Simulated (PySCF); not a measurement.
## Spinor energies of Am⁷⁸⁺ (americium, charge +78)

Start: [Ne] 3s2 3p5; 3p1/2 filled at m_j = +1/2; 3p3/2 filled at m_j = -3/2, -1/2, +1/2, +3/2. Calculated with PySCF 2.14 in an uncontracted even-tempered set (17 s from 31 bohr⁻², ratio 2.4; 15 p from 41 bohr⁻², ratio 2.4; 4 d from 140 bohr⁻², ratio 2.6; 4 f from 210 bohr⁻², ratio 2.6): generalised Hartree-Fock with the X2C-1e Hamiltonian and a Gaussian nucleus; one run each with spin-orbit coupling (SO) screened by Boettger's factors, then bare. This is a chosen level, not necessarily the ground level.

```csv
spinor shell,electrons,"ε, screened SO (eV)","ε, bare SO (eV)",weight of nominal j (bare SO),"rms radius, bare SO (bohr)"
1s1/2,2,-132880.2,-132876.5,1.000,0.0145
2s1/2,2,-30877.7,-30876.9,1.000,0.0583
2p1/2,2,-30081.8,-30181.9,1.000,0.0485
2p3/2,4,-25521.3,-25498.3,1.000,0.0583
3s1/2,2,-12205.5,-12205.3,1.000,0.142
3p1/2,1,-11909.0,-11935.1,1.000,0.133
3p3/2,4,-10673.9,-10667.6,1.000,0.150
```

| quantity | screened SO | bare SO |
| --- | --- | --- |
| E (hartree) | -22614.87052 | -22619.04331 |
| M_J | 1/2 | 1/2 |
| ⟨J²⟩ | 0.750 | 0.750 |
| ⟨L²⟩ | 2.129 | 2.135 |
| ⟨S²⟩ | 0.878 | 0.885 |

Each row is a mean over spinors that exchange with the open shell spreads.

Breit and QED terms are absent; they matter most for the inner s and p1/2 levels.

Densities and radii are taken from the X2C orbitals without a picture-change correction, which distorts them close to the nucleus.
